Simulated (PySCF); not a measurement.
**Computed properties of C4H10Si2, SMILES C=C[SiH2]/C=C/[SiH3]**

C4H10Si2, SMILES C=C[SiH2]/C=C/[SiH3]. The structure is a stationary point at B3LYP-D3(BJ)/def2-SVP. The structure was generated by enumeration; whether it is a known compound was not checked. One conformer was computed; it need not be the lowest. All values are computed for the isolated molecule unless a solvent is named; none is compared with measurement here.

**Structure.** All 42 harmonic modes at B3LYP-D3(BJ)/def2-SVP (PySCF) are real, so it is a minimum. With heavy atoms numbered as in [CH2:1]=[CH:2][SiH2:3]/[CH:4]=[CH:5]/[SiH3:6], the shortest bond between them is C1–C2 at 1.340 Å and the longest Si3–C4 at 1.880 Å.

**Vibrations.** The strongest infrared lines (harmonic, unscaled, degenerate partners summed) lie at 865 cm⁻¹ (414 km/mol, H 80 %, Si 11 %, C 9 %), 934 cm⁻¹ (280 km/mol, H 92 %, Si 8 %), 2208 cm⁻¹ (138 km/mol, H 96 %). The softest mode is at 48 cm⁻¹ and the zero-point energy is 73.3 kcal/mol.

**Electronic structure.** r2SCAN/def2-TZVP (PySCF) places the frontier levels at -6.92 and -1.89 eV, a gap of 5.03 eV, and gives a dipole moment of 0.80 D and a mean polarisability of 108.2 bohr³. PBE/def2-TZVP (PySCF) at the same geometry gives -6.71 and -2.04 eV, so its gap is 0.36 eV narrower. An orbital gap is neither the optical nor the fundamental gap.

**Excitations.** TDA-M06-2X/def2-SVPD (PySCF) has S1 at 5.56 eV (223 nm, f = 0.010, weak); the most intense of the 6 singlets computed lies at 6.95 eV (f = 0.74). T1 (TDA) is at 4.35 eV, 1.21 eV under S1. TDA-PBE/def2-SVPD (PySCF) puts S1 at 4.95 eV. No vertical singlet excitation falls in the visible range (under 3.1 eV).

**NMR.** GIAO shifts at PBE0/pcSseg-1 (PySCF) (non-relativistic, atoms alike by connectivity averaged): ¹³C from 143.3 to 162.9 ppm against TMS; ¹H from 4.5 to 7.4 ppm against TMS; ²⁹Si from -64.5 to -31.4 ppm against TMS.

**Solvation.** SMD-M06-2X/def2-SVP (PySCF) gives 4.1 kcal/mol in water, -1.2 kcal/mol in ethylethanoate, -1.1 kcal/mol in acetonitrile (1 M in both phases, gas-phase geometry).
